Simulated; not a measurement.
A nudged elastic band was laid between two geometries of C₄H₁₁ClSi (17 atoms, charge 0, multiplicity 1).

These are results of RKS PBE0-D4/STO-3G, not measurements.

| Quantity | Value |
| --- | --- |
| movable images | 7 |
| climbing image | yes |
| spring | 5.0 eV/Å² |
| optimiser | quadratic models (default) |
| start path | through a guess of the saddle point |
| force threshold | 0.03 eV/Å |
| iteration limit | 40 |
| end points | relaxed |

Image 0:

```xyz
17
Properties=species:S:1:pos:R:3
C -0.233 0.955 -1.744
C 0.894 0.908 -0.690
Si 0.536 -0.241 0.748
C 0.312 -2.006 0.183
C -1.061 0.292 1.597
Cl -1.005 2.059 2.098
H -0.422 -0.039 -2.172
H 0.033 1.629 -2.569
H -1.170 1.320 -1.304
H 1.829 0.598 -1.174
H 1.061 1.921 -0.300
H 1.602 -0.166 1.721
H 0.101 -2.669 1.027
H 1.215 -2.375 -0.311
H -0.516 -2.097 -0.527
H -1.938 0.190 0.941
H -1.258 -0.280 2.515
```

Image 8:

```xyz
17
Properties=species:S:1:pos:R:3
C -0.325 0.954 -1.730
C 0.851 0.918 -0.730
Si 0.574 -0.236 0.721
C 0.339 -2.003 0.165
C -0.985 0.280 1.646
Cl -0.920 2.046 2.151
H -0.520 -0.041 -2.153
H -0.109 1.636 -2.563
H -1.246 1.303 -1.244
H 1.765 0.619 -1.259
H 1.025 1.932 -0.348
H 1.685 -0.153 1.642
H -0.519 -2.099 -0.507
H 0.172 -2.668 1.017
H 1.222 -2.364 -0.371
H -1.892 0.173 1.033
H -1.134 -0.297 2.571
```

Question: Which bonds break or form, and what moves?

Answer: No bond is made or broken. The dihedral C2–Si3–C4–H13 goes from -180 to -59°. The two ends are copies of one structure, up to a mirror image or an exchange of like atoms.

Question: Give the energies along the band, and the barrier.

Answer: It converged. The highest image is number 4 of 0 to 8, 4.2 kJ/mol above the ends, which have the same energy within 2 meV. A vibrational analysis at the climbing image gives one clearly imaginary mode, 133i cm⁻¹: a first-order saddle point. Limits of this set-up: minimal basis.

| image | path coordinate (Å) | energy (kJ/mol) | dihedral C2–Si3–C4–H13 (°) |
| --- | --- | --- | --- |
| 0 | 0.00 | 0.0 | -180 |
| 1 | 0.45 | 0.6 | -165 |
| 2 | 0.90 | 2.1 | -150 |
| 3 | 1.35 | 3.6 | -135 |
| 4 | 1.81 | 4.2 | -120 |
| 5 | 2.26 | 3.6 | -104 |
| 6 | 2.71 | 2.1 | -89 |
| 7 | 3.16 | 0.6 | -74 |
| 8 | 3.62 | 0.0 | -59 |

Question: What is the geometry of the highest image?

Answer: 
```xyz
17
Properties=species:S:1:pos:R:3:forces:R:3
C -0.325 0.949 -1.734 0.01 -0.01 0.00
C 0.849 0.920 -0.731 0.00 0.00 0.00
Si 0.571 -0.230 0.723 0.00 0.00 0.01
C 0.351 -2.007 0.171 0.00 0.00 0.01
C -0.995 0.286 1.637 0.00 0.00 0.00
Cl -0.904 2.030 2.207 0.00 0.00 -0.01
H -0.532 -0.052 -2.137 0.00 0.00 0.00
H -0.100 1.611 -2.580 0.00 0.00 0.00
H -1.242 1.319 -1.257 0.00 0.00 0.00
H 1.764 0.618 -1.257 0.00 0.00 0.00
H 1.022 1.936 -0.354 0.00 0.00 0.00
H 1.673 -0.124 1.651 0.00 0.00 -0.01
H -0.626 -2.401 0.466 0.00 0.00 0.00
H 1.114 -2.656 0.609 0.00 0.00 0.00
H 0.425 -2.095 -0.917 0.00 0.00 -0.01
H -1.892 0.219 1.004 0.00 0.00 0.00
H -1.173 -0.322 2.537 0.00 0.00 0.00
```

Question: What are the harmonic wavenumbers there?

Answer: 133i, 38, 82, 131, 175, 203, 248, 300, 390, 689, 748, 773, 806, 824, 901, 908, 941, 1014, 1033, 1108, 1124, 1180, 1244, 1352, 1413, 1453, 1535, 1600, 1643, 1679, 1710, 1711, 1712, 1716, 2705, 3356, 3370, 3386, 3392, 3499, 3508, 3525, 3530, 3541, 3545 cm⁻¹.

Time of the run: 3.7 min on 1 CPU thread of a shared host.
